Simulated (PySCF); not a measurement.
Ga2(mu-NH2)2(Cl)4 (Cl4Ga2H4N2), SMILES [NH2][Ga]([Cl])[Cl].[NH2][Ga]([Cl])[Cl] (of the two monomers; the molecule is their bridged dimer), neutral, multiplicity 1. Atoms are numbered in the order given.

```xyz
12

Ga     0.0000     0.0000     1.4487
Ga     0.0000     0.0000    -1.4487
N      1.3794     0.0000     0.0000
H      1.9841     0.8248     0.0000
H      1.9841    -0.8248     0.0000
Cl     0.0000    -1.8908     2.5003
Cl     0.0000     1.8908     2.5003
N     -1.3794     0.0000     0.0000
H     -1.9841     0.8248     0.0000
H     -1.9841    -0.8248     0.0000
Cl     0.0000    -1.8908    -2.5003
Cl     0.0000     1.8908    -2.5003
```

Geometry optimised at B3LYP-D3(BJ)/def2-SVP. The isomer is the one that the SMILES or the coordinates give; other isomers of the formula were not compared. One conformer was computed; it need not be the lowest.

All values below come from TDA-LC-ωPBE/def2-SVPD (PySCF).

Vertical excitations. Isolated molecule, no solvent. State labels are in the subgroup D2h.

Computed excitation energies, oscillator strengths and character:
| state | symmetry | energy (eV) | λ (nm) | f | main pairs |
|---|---|---|---|---|---|
| S1 | B2g | 7.59 | 163 | 0.000 | HOMO→LUMO 59 %, HOMO→LUMO+3 12 %, HOMO−7→LUMO+1 10 % |
| S2 | B3g | 7.65 | 162 | 0.000 | HOMO−1→LUMO 48 %, HOMO−3→LUMO+1 15 %, HOMO−1→LUMO+3 12 %, HOMO−3→LUMO+4 11 % |
| S3 | B2u | 7.71 | 161 | 0.121 | HOMO−3→LUMO 46 %, HOMO−1→LUMO+1 16 %, HOMO−3→LUMO+3 12 %, HOMO−1→LUMO+4 12 % |
| S4 | B1g | 7.74 | 160 | 0.000 | HOMO−4→LUMO 46 %, HOMO−5→LUMO+1 17 %, HOMO−4→LUMO+3 14 %, HOMO−5→LUMO+4 11 % |
| S5 | Au | 7.74 | 160 | 0.000 | HOMO−5→LUMO 46 %, HOMO−4→LUMO+1 17 %, HOMO−5→LUMO+3 14 %, HOMO−4→LUMO+4 11 % |
| S6 | B1u | 7.82 | 159 | 0.340 | HOMO−2→LUMO 51 %, HOMO−6→LUMO+1 14 %, HOMO−2→LUMO+3 13 %, HOMO−6→LUMO+4 9 % |
| T1 | B3g | 7.09 | 175 | 0 | HOMO−1→LUMO 39 %, HOMO−1→LUMO+3 18 %, HOMO−3→LUMO+1 16 %, HOMO−3→LUMO+4 15 % |
| T2 | B2u | 7.10 | 175 | 0 | HOMO−3→LUMO 38 %, HOMO−3→LUMO+3 18 %, HOMO−1→LUMO+1 17 %, HOMO−1→LUMO+4 15 % |
Triplets are in the Tamm–Dancoff approximation.
